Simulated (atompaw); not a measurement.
## Logarithmic derivatives: V, PAW (atompaw)

V (Z = 23), PAW, made with atompaw 4.2.0.5 (PBE, scalar-relativistic). Core [Ar], reference 3d3 4s0.5 4p0 (charge +1.5). Waves: 4s (bound): rc 3.00 bohr; 4s channel at -0.56 Ry: rc 3.00 bohr; 4p (bound, empty): rc 3.00 bohr; 4p channel at -0.05 Ry: rc 3.00 bohr; 3d (bound): rc 1.40 bohr; 3d channel at -0.7 Ry: rc 1.40 bohr. Local part: bessel scheme, radius 2.70 bohr. Core correction: smooth core density matched at 2.80 bohr. Augmentation charge: sinc compensation charge, radius 2.25 bohr; PAW radius 3.00 bohr; waves and projectors: custom rrkj gramschmidtortho.

The phase is arctan(r·u′/u) with u = r·R(r), unwrapped; energies in Ry, scanned from -3 to 5 Ry. A pole is an energy at which the radial function vanishes at the test radius. The pseudo phase is shifted by a multiple of π to meet the all-electron one at the reference energy, and phase errors are pseudo minus all-electron; the curves can meet again beyond the range given. Levels narrower than the energy grid can be missing from the lists of poles.

```csv
channel,radius (bohr),reference energy (Ry),"poles, all-electron","poles, pseudo",unbroken range about the reference energy with phases within 0.05 rad,phase error 1 Ry above the reference energy (rad)
s,3.01,-1.05,0.17,"0.17, 3.23",below 1.7,-0.000
p,3.01,-0.72,0.95,"0.94, 4.83",below 2.4,-0.000
d,3.01,-1.24,"-1.13, 2.29","-1.13, 2.40",below 3.6,+0.000
```

Phases in the d channel:

| E (Ry) | all-electron | pseudo |
| --- | --- | --- |
| -3.00 | 1.351 | 1.351 |
| -2.52 | 1.321 | 1.321 |
| -2.04 | 1.269 | 1.269 |
| -1.56 | 1.108 | 1.108 |
| -1.08 | -1.655 | -1.655 |
| -0.60 | -1.912 | -1.912 |
| -0.12 | -2.177 | -2.176 |
| 0.36 | -3.057 | -3.046 |
| 0.84 | -4.189 | -4.177 |
| 1.32 | -4.508 | -4.498 |
| 1.80 | -4.635 | -4.625 |
| 2.28 | -4.711 | -4.698 |
| 2.76 | -4.770 | -4.753 |
| 3.24 | -4.831 | -4.802 |
| 3.72 | -4.914 | -4.858 |
| 4.20 | -5.075 | -4.937 |
| 4.68 | -5.644 | -5.082 |

The atompaw run behind this took 1.5 s (wall time) on one thread (processor not recorded).
